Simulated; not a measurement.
The gradient vanishes at this geometry of H6Si6 (drawn as [SiH]1=[SiH][SiH]=[SiH][SiH]=[SiH]1) (point group D3d).

```xyz
12

Si     2.1920     0.0183     0.1152
Si     1.1052    -1.8895    -0.1641
Si    -1.0760    -1.9015     0.2114
Si    -2.1920    -0.0183    -0.1156
Si    -1.1052     1.8894     0.1637
Si     1.0761     1.9016    -0.2114
H      3.6609     0.0268    -0.1071
H      1.8557    -3.1576     0.0256
H     -1.8069    -3.1854     0.0543
H     -3.6609    -0.0269     0.1068
H     -1.8558     3.1575    -0.0257
H      1.8069     3.1854    -0.0533
```
Charge 0, spin multiplicity 1.

### Question
Is this stationary point a minimum or a saddle point for PBE0-D3(BJ)/def2-TZVP, restricted? Give the evidence from the Hessian.

### Answer
Minimum. Vibrational wavenumbers (cm⁻¹): 94, 94, 106, 142, 142, 211, 375, 375, 375, 387, 387, 389 (the lowest ones). The finite-difference Hessian keeps the D3 coordination weights fixed.
